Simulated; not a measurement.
Basis sets compared for (Cl2Ga-mu-NMe2)2 (C4H12Cl4Ga2N2). The state is a singlet with charge 0. Geometry r2SCAN-D4/def2-SVP. The program on 2 threads of AMD EPYC 7R13 on a shared host and a share (18 GiB) of an NVIDIA H100 80GB HBM3; times are rough, and most runs start from earlier orbitals.

```xyz
24

Ga    1.105    0.671    0.591
Cl    1.413    2.787    0.281
Cl    2.523   -0.400    1.822
N    -0.781    0.281    1.142
C    -0.885   -0.597    2.327
C    -1.610    1.491    1.327
Ga   -1.107   -0.664   -0.594
Cl   -1.424   -2.780   -0.291
Cl   -2.519    0.416   -1.823
N     0.781   -0.280   -1.143
C     0.890    0.593   -2.331
C     1.608   -1.493   -1.320
H    -1.932   -0.908    2.481
H    -0.272   -1.498    2.195
H    -0.536   -0.066    3.228
H    -2.668    1.212    1.465
H    -1.272    2.053    2.214
H    -1.535    2.148    0.450
H     1.938    0.901   -2.483
H     0.543    0.058   -3.231
H     0.277    1.495   -2.205
H     1.530   -2.145   -0.440
H     1.270   -2.059   -2.205
H     2.666   -1.216   -1.457
```

The 6-31G sets use Cartesian d functions. Single mean-field runs in def2-TZVP are fitted with def2-universal-jkfit.

Binding counts from free atoms (Ga doublet, Cl doublet, N quartet, C triplet, H doublet) in the same basis, without a counterpoise term.

```json
{"level": "HF/STO-3G", "functions": "114", "energy (Eh)": "-5884.6510", "HOMO (eV)": "-8.62", "LUMO (eV)": "6.55", "binding per atom (eV)": "–", "wall time": "10 s"}
{"level": "HF/6-31G", "functions": "188", "energy (Eh)": "-5951.3073", "HOMO (eV)": "-12.03", "LUMO (eV)": "2.21", "binding per atom (eV)": "2.59", "wall time": "14 s"}
{"level": "PBE-D4/def2-SVP", "functions": "280", "energy (Eh)": "-5957.0639", "HOMO (eV)": "-6.94", "LUMO (eV)": "-1.37", "binding per atom (eV)": "3.88", "wall time": "12 s"}
{"level": "PBE0-D4/def2-SVP", "functions": "280", "energy (Eh)": "-5957.3451", "HOMO (eV)": "-8.34", "LUMO (eV)": "-0.42", "binding per atom (eV)": "3.83", "wall time": "12 s"}
```

Q: Estimate the rows for PBE-D4/def2-TZVP, PBE0-D4/def2-TZVP.

A: 
```json
{"level": "PBE-D4/def2-TZVP", "functions": "502", "energy (Eh)": "-5958.4840", "HOMO (eV)": "-7.06", "LUMO (eV)": "-1.64", "binding per atom (eV)": "3.83", "wall time": "14 s"}
{"level": "PBE0-D4/def2-TZVP", "functions": "502", "energy (Eh)": "-5958.7502", "HOMO (eV)": "-8.40", "LUMO (eV)": "-0.68", "binding per atom (eV)": "3.78", "wall time": "13 s"}
```
